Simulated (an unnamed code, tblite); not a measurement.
Removing and adding an electron: Ru3(CO)9Te2 (Te₂Ru₃C₉O₉). Total charge 0; singlet. Geometry: PBE-D4/def2-SVP. The unnamed code, gas phase; energy differences of separate SCF runs; the oxidised species was run as a doublet alone; the reduced species was run as a doublet alone.

```xyz
23

Ru    0.2877   -0.4924    1.1865
C     1.1246    0.6681    2.4246
O     1.6885    1.3037    3.2168
C     1.4784   -1.9621    1.2439
O     2.2444   -2.8269    1.3673
C    -0.9181   -1.2170    2.4417
O    -1.6329   -1.6682    3.2369
Ru    0.0903   -1.5442   -1.5144
C    -0.3614   -1.1928   -3.2971
O    -0.6548   -0.9764   -4.3986
C     1.6893   -2.5084   -1.8941
O     2.6533   -3.0966   -2.1523
C    -0.9488   -3.1226   -1.2661
O    -1.5771   -4.0830   -1.1097
Ru   -0.4488    2.1126    0.1369
C    -1.8010    2.6708    1.3577
O    -2.6192    3.0062    2.1062
C    -0.9987    3.0987   -1.3575
O    -1.3536    3.7053   -2.2809
C     0.8196    3.3854    0.7693
O     1.5793    4.1791    1.1370
Te   -1.9094   -0.1039   -0.3938
Te    1.5683    0.6647   -0.9602
```

In the def2 sets Ru, Te take a core potential; there is no spin–orbit coupling. The xTB rows come from tblite. B3LYP takes the VWN-RPA correlation. Single mean-field runs in def2-TZVP are fitted with def2-universal-jkfit.

| level | −HOMO (eV) | vertical IE (eV) | −LUMO (eV) | vertical EA (eV) | HOMO–LUMO gap (eV) | IE − EA (eV) |
| --- | --- | --- | --- | --- | --- | --- |
| GFN1-xTB | 11.93 | 13.98 | 10.10 | 8.14 | 1.82 | 5.84 |
| GFN2-xTB | 11.35 | 13.28 | 9.55 | 7.67 | 1.81 | 5.61 |
| PBE-D4/def2-TZVP | 6.30 | 8.19 | 3.97 | 2.19 | 2.33 | 6.00 |
| B3LYP-D4/def2-TZVP | 6.91 | 8.27 | 3.48 | 2.25 | 3.43 | 6.02 |
| PBE0-D4/def2-TZVP | 7.08 | 8.26 | 3.32 | 2.21 | 3.76 | 6.05 |

Relaxing the oxidised species (PBE-D4/def2-SVP) changes its energy by -0.47 eV at PBE-D4/def2-TZVP, so the adiabatic ionisation energy to this nearest minimum is 7.72 eV. At PBE0-D4/def2-TZVP it is 7.68 eV.   Raw xTB energy differences between charge states are shifted by several eV; the methods need an empirical correction for them. Sets without diffuse functions give affinities that are too small.

Wall times with 23 atoms in the input: PBE-D4/def2-TZVP single point in the unnamed code (4 runs), 7 to 16 s each on one NVIDIA H100 GPU, with 2 threads; B3LYP-D4/def2-TZVP single point in the unnamed code (3 runs), 9.5 to 14 s each on one NVIDIA H100 GPU, with 2 threads; PBE0-D4/def2-TZVP single point in the unnamed code (3 runs), 7 to 26 s each on one NVIDIA H100 GPU, with 2 threads. They ran on 2 threads of AMD EPYC 7R13, plus one NVIDIA H100 GPU. The times give a sense of scale, and aren't a controlled comparison. The hosts and some GPUs were shared with other jobs. The unnamed code was a development build.
